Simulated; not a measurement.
C$_{2}$H$_{3}$S (SMILES [CH]1CS1), doublet, at a GFN2-xTB geometry; the program with CCSD(T)/6-31G.

The program was given this input:
Input:
```yaml
crystal:
  periodic: [false, false, false]
  atoms:
    - {symbol: C, position_ang: [0.05294100, -0.72357840, -0.77568242]}
    - {symbol: S, position_ang: [-0.04899591, -0.07457410, 0.80861060]}
    - {symbol: C, position_ang: [-0.03531601, 0.72953333, -0.83481913]}
    - {symbol: H, position_ang: [0.83595114, -1.37166937, -1.11628781]}
    - {symbol: H, position_ang: [0.82720979, 1.35163118, -1.06004096]}
    - {symbol: H, position_ang: [-0.98497645, 1.17749431, -1.09843144]}
basis:
  gaussian:
    orbitals: 6-31G
magnetization: {spin_polarized: true, initial_magnetization: 1}
correlation: {method: ccsd_t, diis_vectors: 2}
```

Task: Write the output that the program gives for this input, abridged.

Result: 
```
Functional definition: HF
490 factors; integrals over basis functions are off by at most 2.2e-4 eV
mean field evaluation 1: about -12919.4977 eV, gradient 1.0e1 eV
mean field evaluation 2: about -12919.5003 eV, gradient 1.0e1 eV
mean field evaluation 4: about -12920.5740 eV, gradient 1.6e0 eV
mean field evaluation 8: about -12920.6663 eV, gradient 2.0e-3 eV
mean field evaluation 16: about -12920.5720 eV, gradient 1.6e0 eV
mean field evaluation 32: about -12916.3209 eV, gradient 3.2e0 eV
mean field -12920.66608133 eV, -474.8257205469 hartree, gradient 2.0e-6 eV, S^2 0.766185; 0 other end points of the search recorded, 0 dependent functions left out
7 core orbitals not correlated
reference -12920.66608133 eV, -474.8257205469 hartree; 9, 8 occupied and 21, 22 virtual orbitals, 490 factors
second order -5.83660657 eV of doubles, -0.00000000 eV of singles
cycle   1  -6.29069616 eV  change   -4.5e-1 eV  update   7.9e-2
cycle   2  -6.55674061 eV  change   -2.7e-1 eV  update   3.0e-2
cycle   3  -6.63707998 eV  change   -8.0e-2 eV  update   1.8e-2
cycle   4  -6.64728984 eV  change   -1.0e-2 eV  update   8.4e-3
cycle   5  -6.64645317 eV  change    8.4e-4 eV  update   4.7e-3
cycle   6  -6.64419729 eV  change    2.3e-3 eV  update   1.5e-3
cycle   7  -6.64178619 eV  change    2.4e-3 eV  update   9.0e-4
cycle   8  -6.64143579 eV  change    3.5e-4 eV  update   3.6e-4
cycle   9  -6.64121374 eV  change    2.2e-4 eV  update   2.1e-4
cycle  10  -6.64130448 eV  change   -9.1e-5 eV  update   8.9e-5
cycle  11  -6.64131083 eV  change   -6.3e-6 eV  update   3.5e-5
cycle  12  -6.64134261 eV  change   -3.2e-5 eV  update   1.9e-5
cycle  13  -6.64134438 eV  change   -1.8e-6 eV  update   1.0e-5
perturbative correction -0.18011036 eV, -0.0066189336 hartree
Total energy: -12927.48753607 eV, -475.0764043848 hartree
```
